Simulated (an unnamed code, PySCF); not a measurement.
System: [amino(methyl)boranyl]methane, C₂H₈BN (charge 0, singlet). SMILES: CB(C)N
Geometry from a B3LYP-D3(BJ)/def2-TZVP (unnamed code) optimisation:
```xyz
12

B     -0.0174     0.0500    -0.0002
C      1.5368    -0.2365    -0.0033
C     -1.0582    -1.1392     0.0088
N     -0.4775     1.3726    -0.0054
H      1.8221    -0.8299     0.8713
H      1.8170    -0.8386    -0.8737
H      2.1570     0.6634    -0.0096
H     -2.1030    -0.8186     0.0102
H     -0.9115    -1.7877    -0.8610
H     -0.9064    -1.7791     0.8840
H      0.1368     2.1701    -0.0112
H     -1.4541     1.6167    -0.0038
```

PBE beside other levels, property by property. Valence correlation only, unless marked. UHF or UKS for open shells. Spin-orbit coupling is left out. No relativistic terms. Basis-set limits of correlation are two-point, X^-3; Hartree-Fock from the larger set. The bracket is a focal-point correction in the basis named. Rows marked 298 K are enthalpies with B3LYP-D3(BJ) harmonic zero-point and thermal terms. Atomisation energies are electronic, to ground-state atoms; the column to compare with has the core term from cc-pwCVTZ added, other frozen-core levels have none. Frequencies are from the unnamed code or PySCF. Anions need diffuse functions, of which def2-TZVPD holds fewer than the aug- sets. The coupled-cluster column (unnamed code) is a level with limits of its own: (a) RI-MP2/CBS(aug-cc-pVTZ,aug-cc-pVQZ)+[CCSD(T)-MP2]/aug-cc-pVTZ; (b) RI-MP2/CBS(cc-pVTZ,cc-pVQZ)+[CCSD(T)-MP2]/cc-pVTZ.

```tsv
property	PBE/def2-TZVPD (unnamed code)	SVWN5/def2-TZVPD (unnamed code)	wB97M-V/def2-TZVPD (unnamed code)	wB97X-V/def2-TZVPD (unnamed code)	coupled cluster
atomisation energy (kcal/mol)	1125.8	1253.8	1115.4	1112.5	1114.4 (a)
B-N bond dissociation enthalpy, 298 K, to C[B]C + [NH2] (NH2) (kcal/mol)	132.2	153.6	137.5	135.6	136.7 (a)
H-N bond dissociation enthalpy, 298 K, to CB(C)[NH] + H atom (kcal/mol)	108.6	122.4	114.1	113.2	116.4 (b)
deprotonation enthalpy (C-H bond), 298 K, to [CH2-]B(C)N + H+ (kcal/mol)	386.7	379.7	387.4	392.7	388.9 (a)
C-H bond dissociation enthalpy, 298 K, to [CH2]B(C)N + H atom (kcal/mol)	93.5	106.1	97.0	96.8	98.1 (b)
proton affinity at N, enthalpy at 298 K, to CB(C)[NH3+] (kcal/mol)	198.0	191.6	196.1	199.8	198.2 (b)
```

As the rows show:
- atomisation energy: PBE lies 11.4 kcal/mol above coupled cluster.
- B-N bond dissociation enthalpy, 298 K, to C[B]C + [NH2] (NH2): PBE lies 4.5 kcal/mol below coupled cluster.
- H-N bond dissociation enthalpy, 298 K, to CB(C)[NH] + H atom: PBE lies 7.8 kcal/mol below coupled cluster.
- deprotonation enthalpy (C-H bond), 298 K, to [CH2-]B(C)N + H+: PBE lies 2.2 kcal/mol below coupled cluster.
- C-H bond dissociation enthalpy, 298 K, to [CH2]B(C)N + H atom: PBE lies 4.6 kcal/mol below coupled cluster.
- proton affinity at N, enthalpy at 298 K, to CB(C)[NH3+]: PBE lies 0.2 kcal/mol below coupled cluster.
